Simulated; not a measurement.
All-electron atom: Db4+ in [Rn] 5f14 6d1. Calculated with a radial shooting solver on a logarithmic mesh with Libxc functionals: scalar-relativistic Kohn-Sham, PW91, spin-polarised, spherical densities, finite nucleus; open shells are filled with parallel spins first (spin-orbit coupling, left out, can overturn this in heavy ions); Fermi nuclear charge, rms radius 5.96 fm (estimated from 0.836 A^(1/3) + 0.57 fm).

Unscreened Slater integrals over Kohn-Sham orbitals (hartree). They are taken over the spin-up orbitals.

\begin{tabular}{lr}
integral & value \\ \hline
F0(6d,6d) & 0.46149 \\
F2(6d,6d) & 0.25040 \\
F4(6d,6d) & 0.16871 \\
F0(6d,5f) & 0.56880 \\
F2(6d,5f) & 0.17670 \\
F4(6d,5f) & 0.090345 \\
G1(6d,5f) & 0.076513 \\
G3(6d,5f) & 0.063333 \\
G5(6d,5f) & 0.049488 \\
F0(6d,6p) & 0.52710 \\
F2(6d,6p) & 0.25980 \\
G1(6d,6p) & 0.28925 \\
G3(6d,6p) & 0.18270 \\
F0(6d,6s) & 0.55355 \\
G2(6d,6s) & 0.13645 \\
F0(5f,5f) & 1.0157 \\
F2(5f,5f) & 0.50976 \\
F4(5f,5f) & 0.33576 \\
F6(5f,5f) & 0.24777 \\
F0(5f,6p) & 0.75205 \\
F2(5f,6p) & 0.31450 \\
G2(5f,6p) & 0.17801 \\
G4(5f,6p) & 0.13595 \\
F0(5f,6s) & 0.88281 \\
G3(5f,6s) & 0.25418 \\
F0(6p,6p) & 0.64961 \\
F2(6p,6p) & 0.35722 \\
F0(6p,6s) & 0.71310 \\
G1(6p,6s) & 0.42919 \\
F0(6s,6s) & 0.81157 \\
\end{tabular}

Derived for the open shells (J is the average intra-shell exchange parameter used in DFT+U). 6d: Racah B = F2/49 - 5 F4/441 = 0.003197 hartree, C = 35 F4/441 = 0.01339 hartree, C/B = 4.19, F4/F2 = 0.674, J = (F2 + F4)/14 = 0.02994 hartree.

The run behind this took 0.36 s of wall time on one thread of Arm Neoverse V2. The host was shared with other jobs.
